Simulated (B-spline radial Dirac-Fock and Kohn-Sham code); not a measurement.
X-ray scattering factor of Ac³¹⁺

System: actinium as Ac³¹⁺, [Kr] 4d10 4f12.

Input file task.json (cfg lists n, l and occupation; rrms is the nuclear radius in fm):

```json
{"items": [{
  "Z": 89,
  "q": 31,
  "cfg": [[1, 0, 2], [2, 0, 2], [2, 1, 6], [3, 0, 2], [3, 1, 6], [3, 2, 10], [4, 0, 2], [4, 1, 6], [4, 2, 10], [4, 3, 12]],
  "A": 227,
  "rrms": 5.6697,
  "do": ["scatter"],
  "s": [0.0, 0.07, 0.09, 0.11, 0.14, 0.17, 0.22, 0.27, 0.34, 0.42, 0.53, 0.66, 0.83, 1.03, 1.29, 1.62, 2.03, 2.53, 3.17, 3.97, 4.97, 6.22, 7.78],
  "pz": [0, 0.1, 0.2, 0.3, 0.4, 0.5, 0.6, 0.8, 1.0, 1.2, 1.4, 1.6, 1.8, 2.0, 2.5, 3.0, 4.0, 5.0, 7.0, 10.0, 15.0, 20.0, 30.0, 40.0, 60.0, 100.0],
  "hv_scatter": [1000, 2000, 5000, 8047.8, 17479.3, 200000, 500000, 1000000]
}]}
```

Run with: `python xray_run.py task.json out`

Calculated with an atomic code on a B-spline grid, using relativistic Hartree-Fock (Dirac-Fock) wave functions, averaged over the configuration. f₀ is the Fourier transform of the spherical electron density, S the Waller-Hartree incoherent function, and s = sin θ/λ. The electron scattering factor follows from the Mott-Bethe formula f_e = 0.023934 Å⁻¹·(Z − f₀)/s².

```
s (Å⁻¹)      f₀       S  f_e (Å)
      0  58.000   0.000        –
   0.07  57.826   0.124  152.269
   0.09  57.713   0.204   92.448
   0.11  57.572   0.305   62.165
   0.14  57.309   0.491   38.699
   0.17  56.985   0.720   26.514
   0.22  56.315   1.190   16.163
   0.27  55.490   1.765   11.002
   0.34  54.095   2.725    7.227
   0.42  52.199   4.008    4.993
   0.53  49.171   6.007    3.394
   0.66  45.172   8.567    2.408
   0.83  39.686  11.979    1.713
   1.03  33.500  15.796    1.252
   1.29  26.740  20.234    0.895
   1.62  20.768  25.100    0.622
   2.03  16.577  30.281    0.421
   2.53  13.790  35.459    0.281
   3.17  11.106  40.313    0.186
   3.97   8.245  44.371    0.123
   4.97   6.009  47.767    0.080
   6.22   4.754  50.613    0.052
   7.78   3.844  52.901    0.034
```

f₀ starts at the number of electrons, 58, and has fallen to half at s ≈ 1.20 Å⁻¹. The sum of ⟨r²⟩ over the electrons is 4.828 bohr². For an ion f_e diverges as s goes to zero, because of the net charge.
